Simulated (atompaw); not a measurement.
U (Z = 92): variants of one PAW (atompaw) potential

Base potential:

```
Element                 : U
Generator               : atompaw 4.2.0.5
Type                    : PAW
Functional              : LDA (PW92)
Relativity              : scalar-relativistic
Frozen core             : [Xe] 4f14
Valence charge          : 24
Reference configuration : 5d10 5f3 6s2 6p6 6d1.5 7s1.5 7p0
Partial waves           : 6s (bound): rc 1.70 bohr; 7s (bound): rc 2.05 bohr; 6p (bound): rc 1.95 bohr; 7p (bound, empty): rc 3.00 bohr; 5d (bound): rc 1.70 bohr; 6d (bound): rc 1.55 bohr; 5f (bound): rc 1.20 bohr; 5f channel at 4.1 Ry: rc 1.20 bohr
Local potential         : ultrasoft scheme with l = 4 at 0.5 Ry, radius 2.90 bohr
Core correction         : smooth core density matched at 1.95 bohr
Augmentation charge     : gaussian compensation charge, radius 2.70 bohr; PAW radius 3.00 bohr; waves and projectors: custom polynom vanderbiltortho
```

All-electron outer shells of the reference configuration (LDA (PW92), scalar-relativistic, ld1.x):

```tsv
shell	level (eV)	outermost node (bohr)	outermost maximum (bohr)
5s	-309.97	0.37	0.63
5p	-206.75	0.41	0.71
5d	-98.58	0.43	0.80
6s	-47.65	0.78	1.35
6p	-22.96	0.89	1.61
7s	-4.24	1.75	3.46
5f	-3.07	0.44	1.07
6d	-2.23	1.07	2.44
7p	-1.16	2.22	5.03
```

Cutoffs, loose and tight: the cutoffs (Ry, on a coarse ladder) from which the occupation-weighted sum of valence levels, in a spherical-Bessel basis at the reference potential, stays within 10 and 1 mRy of its value at 400 Ry. They see the waves, projectors and local potential, not the compensation charge or the core. A dash means not determined.

A true bound ghost makes a file unfit for plane-wave use even where its test errors are small: the radial tests pick states by their node count and pass the ghost by.

| change | outcome | cutoff, loose | cutoff, tight | bound ghosts |
| --- | --- | --- | --- | --- |
| base | generated | 90 Ry | 140 Ry | none |
| all radii scaled by about 0.77 (s 1.32, p 1.50, d 1.32, f 0.92 bohr); local potential ultrasoft scheme with l = 4 at 0.5 Ry, radius 2.24 bohr; augmentation gaussian compensation charge, radius 2.08 bohr; PAW radius 2.32 bohr; waves and projectors: custom polynom vanderbiltortho; core correction smooth core density matched at 1.50 bohr | failed: atompaw: The overlap operator has at least one negative eigenvalue! | – | – | – |
| all radii scaled by about 0.82 (s 1.38, p 1.60, d 1.38, f 0.98 bohr); local potential ultrasoft scheme with l = 4 at 0.5 Ry, radius 2.36 bohr; augmentation gaussian compensation charge, radius 2.20 bohr; PAW radius 2.44 bohr; waves and projectors: custom polynom vanderbiltortho; core correction smooth core density matched at 1.60 bohr | failed: atompaw: The overlap operator has at least one negative eigenvalue! | – | – | – |
| all radii scaled by about 1.06 (s 1.80, p 2.06, d 1.80, f 1.26 bohr); local potential ultrasoft scheme with l = 4 at 0.5 Ry, radius 3.06 bohr; augmentation gaussian compensation charge, radius 2.84 bohr; PAW radius 3.16 bohr; waves and projectors: custom polynom vanderbiltortho; core correction smooth core density matched at 2.06 bohr | generated | 90 Ry | 140 Ry | none |
| all radii scaled by about 1.12 (s 1.90, p 2.18, d 1.90, f 1.34 bohr); local potential ultrasoft scheme with l = 4 at 0.5 Ry, radius 3.26 bohr; augmentation gaussian compensation charge, radius 3.02 bohr; PAW radius 3.36 bohr; waves and projectors: custom polynom vanderbiltortho; core correction smooth core density matched at 2.18 bohr | generated | 80 Ry | 120 Ry | none |

Task: What comes out with this change to the base: all radii scaled by about 0.93 (s 1.58, p 1.82, d 1.58, f 1.12 bohr); local potential ultrasoft scheme with l = 4 at 0.5 Ry, radius 2.70 bohr; augmentation gaussian compensation charge, radius 2.50 bohr; PAW radius 2.78 bohr; waves and projectors: custom polynom vanderbiltortho; core correction smooth core density matched at 1.82 bohr?

Result: outcome: generated; cutoff, loose: 100 Ry; cutoff, tight: 160 Ry; bound ghosts: s.

Task: What comes out with this change to the base: all radii scaled by about 1.27 (s 2.16, p 2.48, d 2.16, f 1.54 bohr); local potential ultrasoft scheme with l = 4 at 0.5 Ry, radius 3.70 bohr; augmentation gaussian compensation charge, radius 3.44 bohr; PAW radius 3.82 bohr; waves and projectors: custom polynom vanderbiltortho; core correction smooth core density matched at 2.48 bohr?

Result: outcome: generated; cutoff, loose: 70 Ry; cutoff, tight: 90 Ry; bound ghosts: none.

Task: What comes out with this change to the base: all radii scaled by about 1.21 (s 2.06, p 2.36, d 2.06, f 1.44 bohr); local potential ultrasoft scheme with l = 4 at 0.5 Ry, radius 3.50 bohr; augmentation gaussian compensation charge, radius 3.26 bohr; PAW radius 3.62 bohr; waves and projectors: custom polynom vanderbiltortho; core correction smooth core density matched at 2.36 bohr?

Result: outcome: generated; cutoff, loose: 80 Ry; cutoff, tight: 100 Ry; bound ghosts: none.

Reading the sweep of the scale of all radii (base = 1) (base included, trends over the rows without a ghost): The loose cutoff falls from 90 Ry at 1 to 70 Ry at 1.27. A larger radius leaves more room for a smooth pseudo-wave, so fewer plane waves are needed; a smaller one forces it to follow the all-electron wave where it bends sharply. Bound ghosts are found at 0.93. The generation fails at 0.77, 0.82.

Timing: 8 timed runs behind this (2 unconverged or failed) lasted 24 to 29 s of wall time each (median 25 s), on one thread of Intel Xeon Platinum 8259CL. Launch command: `atompaw < U.input > U.log`. The machines were shared with other jobs.
